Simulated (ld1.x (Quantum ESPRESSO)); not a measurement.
# Pseudopotential generation for Ar (Z = 18): RRKJ, LDA (PZ), scalar-relativistic.

The input file (ld1.x (Quantum ESPRESSO) 7.5):

```
&input
   title='Ar', zed=18., rel=1, dft='PZ', iswitch=3,
   config='[Ne] 3s2 3p6',
   nld=2, rlderiv=1.30, eminld=-4.0, emaxld=5.0, deld=0.02
 /
 &inputp
   pseudotype=2, tm=.false., lloc=-1, rcloc=1.05,
   nlcc=.true., rcore=0.60,
   file_pseudopw='Ar.UPF', file_wfcaegen='ae.wfc', file_wfcncgen='nc.wfc', file_beta='beta', file_chi='chi'
 /
2
3S  1  0   2.00   0.00  1.20  1.20  0.0
3P  2  1   6.00   0.00  1.00  1.00  0.0
 &test
   configts(1)='3s2 3p6'
 /
```

Command:

```bash
ld1.x < Ar.in > Ar.out
```

The program printed (shortened: banner, matrices, multipoles, cross overlaps and the repeated all-electron block are left out):

```
[... start of the log left out ...]
     Exc  =     -58.695331 Ry,     -29.347665 Ha,    -798.590655 eV

     normalization and overlap integrals

     s(1S/1S) =  1.000000  <r> =   0.0859  <r2> =    0.0099  r(max) =   0.0563
     s(2S/2S) =  1.000000  <r> =   0.4156  <r2> =    0.2051  r(max) =   0.3403
     s(2P/2P) =  1.000000  <r> =   0.3774  <r2> =    0.1772  r(max) =   0.2821
     s(3S/3S) =  1.000000  <r> =   1.4077  <r2> =    2.3122  r(max) =   1.1731
     s(3P/3P) =  1.000000  <r> =   1.6657  <r2> =    3.3552  r(max) =   1.2803

     ------------------------ End of All-electron run ------------------------

     --------------------- Generating NC pseudopotential ---------------------

      Generating local potential from pseudized AE potential:
      Matching radius rcloc =   1.0500

      Local pseudo, rcloc= 1.061 Estimated cut-off energy=    21.70 Ry

      Computing core charge for nlcc:

       r > 0.60 : true rho core
       r < 0.60 : rho core = a sin(br)/r    a=  20.58  b=   4.31

      Integrated core pseudo-charge :   4.01

      Wfc   3S  rcut= 1.203  Estimated cut-off energy=       85.55 Ry
     l=   0 Node at 0.24898273
      This function has    1 nodes for 0 < r <    1.203

 %%%%%%%%%%%%%%%%%%%%%%%%%%%%%%%%%%%%%%%%%%%%%%%%%%%%%%%%%%%%%%%%%%%%%%%%%%%%%%
     Error in routine compute_phi (1):
     phi has nodes before r_c
 %%%%%%%%%%%%%%%%%%%%%%%%%%%%%%%%%%%%%%%%%%%%%%%%%%%%%%%%%%%%%%%%%%%%%%%%%%%%%%

     stopping ...
```

The run stopped because the RRKJ expansion in Bessel functions gave a pseudo-wave with a node inside its radius.

The run took about 0.09 s on one core of a shared server CPU.
